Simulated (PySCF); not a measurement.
PySCF input (M06-2X/def2-TZVPD):

```python
from pyscf import gto, scf, dft

mol = gto.M(
    atom='''
    Ba   -0.00000000   -0.00000000   -0.60464707
    Cl    0.00000000    0.00000000    1.99177858
    ''',
    basis='def2-tzvpd',
    ecp='def2-tzvp',
    charge=2,
    spin=1,
    symmetry='C2v',
    verbose=4,
)

mf = dft.UKS(mol, xc='m062x').density_fit(auxbasis='def2-universal-jkfit')
mf.grids.level = 4
mf.conv_tol = 1e-9
mf.max_cycle = 100
mf.max_memory = 1500
mf.kernel()
if not mf.converged:
    mf = mf.newton()
    mf.kernel(mf.make_rdm1())
mf.analyze()
```

Output:

```
ECP def2-tzvp not found for  Cl
PySCF version 2.14.0

[INPUT] verbose = 4
[INPUT] num. atoms = 2
[INPUT] num. electrons = 25
[INPUT] charge = 2
[INPUT] spin (= nelec alpha-beta = 2S) = 1
[INPUT] symmetry C2v subgroup None
[INPUT] Mole.unit = angstrom
[INPUT] Symbol           X                Y                Z      unit          X                Y                Z       unit  Magmom
[INPUT]  1 Ba     0.000000000000   0.000000000000  -0.604647070000 AA    0.000000000000   0.000000000000  -1.142617364321 Bohr   0.0
[INPUT]  2 Cl     0.000000000000   0.000000000000   1.991778580000 AA    0.000000000000   0.000000000000   3.763916016975 Bohr   0.0

nuclear repulsion = 34.6476803048067
point group symmetry = Coov, use subgroup C2v
symmetry origin: [ 0.00000000e+00  0.00000000e+00 -1.55319941e-09]
symmetry axis x: [1. 0. 0.]
symmetry axis y: [0. 1. 0.]
symmetry axis z: [0. 0. 1.]
num. orbitals of irrep A1 = 38
num. orbitals of irrep A2 = 8
num. orbitals of irrep B1 = 20
num. orbitals of irrep B2 = 20
number of shells = 30
number of NR pGTOs = 132
number of NR cGTOs = 86
basis = def2-tzvpd
ecp = def2-tzvp

******** <class 'pyscf.df.df_jk.DFSymAdaptedUKS'> ********
method = DFSymAdaptedUKS
initial guess = minao
damping factor = 0
level_shift factor = 0
DIIS = <class 'pyscf.scf.diis.CDIIS'>
diis_start_cycle = 1
diis_space = 8
diis_damp = 0
SCF conv_tol = 1e-09
SCF conv_tol_grad = None
SCF max_cycles = 100
direct_scf = False
number electrons alpha = 13  beta = 12
XC library pyscf.dft.libxc version 7.1.2
    S. Lehtola, C. Steigemann, M. J. T. Oliveira, and M. A. L. Marques,  SoftwareX 7, 1–5 (2018)
XC functionals = m062x
    Y. Zhao and D. G. Truhlar,  Theor. Chem. Acc. 120, 215 (2008)
    Y. Zhao and D. G. Truhlar,  Theor. Chem. Acc. 120, 215 (2008)
radial grids:
    Treutler-Ahlrichs [JCP 102, 346 (1995); DOI:10.1063/1.469408] (M4) radial grids

becke partition: Becke, JCP 88, 2547 (1988); DOI:10.1063/1.454033
pruning grids: <function nwchem_prune>
grids dens level: 4
symmetrized grids: C2v
atomic radii adjust function: <function treutler_atomic_radii_adjust>
small_rho_cutoff = 0
Freeze 0 electrons in irreps []
    25 free electrons in irreps A1 A2 B1 B2
[...]
beta  HOMO (B1) = -0.809499556379805  LUMO (B2) = -0.595280452874125
  HOMO = -0.80949955638  LUMO = -0.595280452874  gap/eV = 5.82920
Extra cycle  E= -484.953495838961  delta_E= -2.27e-13  |g|= 2.34e-07  |ddm|= 1.04e-06
converged SCF energy = -484.953495838961  <S^2> = 0.75282213  2S+1 = 2.0028201
**** SCF Summaries ****
Total Energy =                        -484.953495838960748
Nuclear Repulsion Energy =              34.647680304806727
One-electron Energy =                 -734.703092151023043
Two-electron Energy =                  215.101916007255539
Two-electron Coulomb Energy =          246.582509440438344
DFT Exchange-Correlation Energy =      -31.480593433182811
HOMO-LUMO gap [eV] =                     5.829198718351405
Wave-function symmetry = B2
alpha occupancy for each irrep:     A1   A2   B1   B2
                                     7    0    3    3
beta  occupancy for each irrep:     A1   A2   B1   B2
                                     7    0    3    2
**** MO energy ****
alpha MO #1 (A1 #1), energy= -103.105718809984 occ= 1
alpha MO #2 (A1 #2), energy= -10.263041053357 occ= 1
alpha MO #3 (B2 #1), energy= -7.99929294573709 occ= 1
alpha MO #4 (A1 #3), energy= -7.97856119999165 occ= 1
alpha MO #5 (B1 #1), energy= -7.97805552786773 occ= 1
alpha MO #6 (A1 #4), energy= -1.83843424715911 occ= 1
alpha MO #7 (A1 #5), energy= -1.37721476005237 occ= 1
alpha MO #8 (B2 #2), energy= -1.21214701093887 occ= 1
alpha MO #9 (B1 #2), energy= -1.21046224640189 occ= 1
alpha MO #10 (A1 #6), energy= -1.20504335290101 occ= 1
alpha MO #11 (B2 #3), energy= -0.877224562254378 occ= 1
alpha MO #12 (A1 #7), energy= -0.834182876417856 occ= 1
alpha MO #13 (B1 #3), energy= -0.830407104011595 occ= 1
alpha MO #14 (A1 #8), energy= -0.391589573028281 occ= 0
alpha MO #15 (A2 #1), energy= -0.374234229413324 occ= 0
alpha MO #16 (A1 #9), energy= -0.374133905494392 occ= 0
alpha MO #17 (B2 #4), energy= -0.371288750905963 occ= 0
alpha MO #18 (B1 #4), energy= -0.367141964311985 occ= 0
alpha MO #19 (A1 #10), energy= -0.330300285791219 occ= 0
alpha MO #20 (B2 #5), energy= -0.286751574031218 occ= 0
alpha MO #21 (B1 #5), energy= -0.284956687435686 occ= 0
alpha MO #22 (A1 #11), energy= -0.253833545263097 occ= 0
alpha MO #23 (B2 #6), energy= -0.191298685580593 occ= 0
alpha MO #24 (B1 #6), energy= -0.186876462358802 occ= 0
alpha MO #25 (A1 #12), energy= -0.181290890961426 occ= 0
alpha MO #26 (A1 #13), energy= -0.173621463317307 occ= 0
alpha MO #27 (A2 #2), energy= -0.173609947195723 occ= 0
alpha MO #28 (A1 #14), energy= -0.168338798263176 occ= 0
alpha MO #29 (A1 #15), energy= -0.16384420773399 occ= 0
alpha MO #30 (B2 #7), energy= -0.148128450581376 occ= 0
alpha MO #31 (B1 #7), energy= -0.14702905566908 occ= 0
alpha MO #32 (A1 #16), energy= -0.131171311825431 occ= 0
alpha MO #33 (A2 #3), energy= -0.13042695401958 occ= 0
alpha MO #34 (B2 #8), energy= -0.127956393679478 occ= 0
alpha MO #35 (B1 #8), energy= -0.125479735534087 occ= 0
alpha MO #36 (A1 #17), energy= -0.125091757020809 occ= 0
alpha MO #37 (B2 #9), energy= -0.0736979974862351 occ= 0
alpha MO #38 (B1 #9), energy= -0.0625780546955141 occ= 0
alpha MO #39 (A1 #18), energy= -0.0623374948752296 occ= 0
alpha MO #40 (A1 #19), energy= -0.00191112922965758 occ= 0
alpha MO #41 (B2 #10), energy= 0.148946271819565 occ= 0
alpha MO #42 (B1 #10), energy= 0.160878849210606 occ= 0
alpha MO #43 (A1 #20), energy= 0.166069882959992 occ= 0
alpha MO #44 (A1 #21), energy= 0.198293034920946 occ= 0
alpha MO #45 (A1 #22), energy= 0.218475568777869 occ= 0
alpha MO #46 (A2 #4), energy= 0.218528930161023 occ= 0
alpha MO #47 (A1 #23), energy= 0.241105979681337 occ= 0
alpha MO #48 (A2 #5), energy= 0.241172753924192 occ= 0
alpha MO #49 (B2 #11), energy= 0.246084178274835 occ= 0
alpha MO #50 (B1 #11), energy= 0.249833212706115 occ= 0
alpha MO #51 (B2 #12), energy= 0.281519758566647 occ= 0
alpha MO #52 (A1 #24), energy= 0.284677142375371 occ= 0
alpha MO #53 (B1 #12), energy= 0.292365421291741 occ= 0
alpha MO #54 (A1 #25), energy= 0.389239424318781 occ= 0
alpha MO #55 (B2 #13), energy= 0.496470831207636 occ= 0
alpha MO #56 (B1 #13), energy= 0.496470868951286 occ= 0
alpha MO #57 (A1 #26), energy= 0.502630015123803 occ= 0
alpha MO #58 (A2 #6), energy= 0.502675460389834 occ= 0
alpha MO #59 (A1 #27), energy= 0.518681948413461 occ= 0
alpha MO #60 (B2 #14), energy= 0.531162823706911 occ= 0
alpha MO #61 (B1 #14), energy= 0.533260679615418 occ= 0
alpha MO #62 (A1 #28), energy= 0.700015270390832 occ= 0
alpha MO #63 (A1 #29), energy= 1.50307662353585 occ= 0
alpha MO #64 (A2 #7), energy= 1.50494676567236 occ= 0
alpha MO #65 (B2 #15), energy= 1.53061382761783 occ= 0
alpha MO #66 (B1 #15), energy= 1.56204715688645 occ= 0
alpha MO #67 (A1 #30), energy= 1.61451590826374 occ= 0
alpha MO #68 (B2 #16), energy= 1.64573256967356 occ= 0
alpha MO #69 (B1 #16), energy= 1.65331409993497 occ= 0
alpha MO #70 (A1 #31), energy= 1.6595057421456 occ= 0
alpha MO #71 (A2 #8), energy= 1.66120007423086 occ= 0
alpha MO #72 (B2 #17), energy= 1.66780085909031 occ= 0
alpha MO #73 (B1 #17), energy= 1.6951333619488 occ= 0
alpha MO #74 (A1 #32), energy= 1.77022443572367 occ= 0
alpha MO #75 (B2 #18), energy= 1.84870218672128 occ= 0
alpha MO #76 (B1 #18), energy= 1.88990034312172 occ= 0
alpha MO #77 (A1 #33), energy= 1.95135804508458 occ= 0
alpha MO #78 (B2 #19), energy= 5.1283654120816 occ= 0
alpha MO #79 (B1 #19), energy= 5.12984021033224 occ= 0
alpha MO #80 (A1 #34), energy= 9.87783380762201 occ= 0
alpha MO #81 (B2 #20), energy= 10.3457456385783 occ= 0
alpha MO #82 (B1 #20), energy= 10.3901885963765 occ= 0
alpha MO #83 (A1 #35), energy= 10.4663200494388 occ= 0
alpha MO #84 (A1 #36), energy= 24.5151193625788 occ= 0
alpha MO #85 (A1 #37), energy= 25.5236312901906 occ= 0
alpha MO #86 (A1 #38), energy= 256.301277793729 occ= 0
beta  MO #1 (A1 #1), energy= -103.094213714128 occ= 1
beta  MO #2 (A1 #2), energy= -10.2600424737035 occ= 1
beta  MO #3 (A1 #3), energy= -7.97513511258416 occ= 1
beta  MO #4 (B1 #1), energy= -7.97446177478182 occ= 1
beta  MO #5 (B2 #1), energy= -7.96952691772465 occ= 1
beta  MO #6 (A1 #4), energy= -1.83822498673993 occ= 1
beta  MO #7 (A1 #5), energy= -1.32166052635999 occ= 1
beta  MO #8 (B2 #2), energy= -1.21135065144556 occ= 1
beta  MO #9 (B1 #2), energy= -1.21045304401374 occ= 1
beta  MO #10 (A1 #6), energy= -1.193670478541 occ= 1
beta  MO #11 (A1 #7), energy= -0.813949171564502 occ= 1
beta  MO #12 (B1 #3), energy= -0.809499556379805 occ= 1
beta  MO #13 (B2 #3), energy= -0.595280452874125 occ= 0
beta  MO #14 (A1 #8), energy= -0.395411622527376 occ= 0
beta  MO #15 (A1 #9), energy= -0.375316405325349 occ= 0
beta  MO #16 (A2 #1), energy= -0.375314093439333 occ= 0
```
